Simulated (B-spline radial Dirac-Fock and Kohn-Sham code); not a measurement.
# Core and valence levels of Hs⁶⁷⁺

System: hassium as Hs⁶⁷⁺ in the configuration [Kr] 4d5 (predicted ground configuration); nuclear rms radius 5.9666 fm (A = 269).

The computed values come from a radial B-spline solver: relaxed Dirac-Fock hole states (ΔSCF) with Breit and QED corrections and a finite nucleus. Correlation and solid-state effects are left out. Energies are counted from the vacuum level.

All terms are in eV, carry their sign (relaxation lowers the binding energy) and add up to the binding energy; ⟨r⟩ is the mean radius of the orbital in the initial state.

| subshell | −ε (Koopmans) | relaxation | Breit | QED | binding energy | ⟨r⟩ (bohr) |
| --- | --- | --- | --- | --- | --- | --- |
| K (1s) | 178617.4 | -81.23 | -861.15 | -460.90 | 177214.1 | 0.011 |
| L1 (2s) | 39165.2 | -32.51 | -120.04 | -85.72 | 38927.0 | 0.043 |
| L2 (2p1/2) | 38128.8 | -39.62 | -197.74 | -15.36 | 37876.1 | 0.034 |
| L3 (2p3/2) | 29280.3 | -29.64 | -90.21 | -12.76 | 29147.7 | 0.047 |
| M1 (3s) | 13376.1 | -8.81 | -27.59 | -20.10 | 13319.6 | 0.113 |
| M2 (3p1/2) | 12903.3 | -10.24 | -44.41 | -4.23 | 12844.4 | 0.105 |
| M3 (3p3/2) | 10708.6 | -7.31 | -19.77 | -3.95 | 10677.6 | 0.126 |
| M4 (3d3/2) | 10003.6 | -9.84 | -18.50 | 1.06 | 9976.3 | 0.108 |
| M5 (3d5/2) | 9610.5 | -8.80 | -12.67 | 0.19 | 9589.2 | 0.113 |
| N1 (4s) | 6214.4 | -1.44 | -9.19 | -6.59 | 6197.2 | 0.229 |
| N2 (4p1/2) | 5987.5 | -1.66 | -14.31 | -1.33 | 5970.2 | 0.224 |
| N3 (4p3/2) | 5252.2 | -1.17 | -6.23 | -1.35 | 5243.4 | 0.255 |
| N4,5 (4d) | 4855.3 | -1.28 | -4.50 | 0.13 | 4849.6 | 0.250 |

For the deepest level, K (1s), the Breit terms make up -0.486 % of the binding energy, QED -0.260 % and orbital relaxation -0.046 %.

Spin-orbit splittings: 2p 8728.4 eV, 3p 2166.9 eV, 3d 387.1 eV, 4p 726.8 eV.

Going to the tabulated ground configuration of the next ion removes an electron from N4,5 (4d), computed at 4849.6 eV. NIST lists 4790 ± 40 eV as the ionisation energy of this species (theoretical), -59.61 eV from the computed value. Where a p, d or f shell is open in either ion the computed value averages over both j values and all terms, while the table refers to the lowest levels; that difference holds spin-orbit splitting (largest in heavy or highly charged ions), term energies where several electrons share open shells, and correlation, and it can reach 10 % or more.
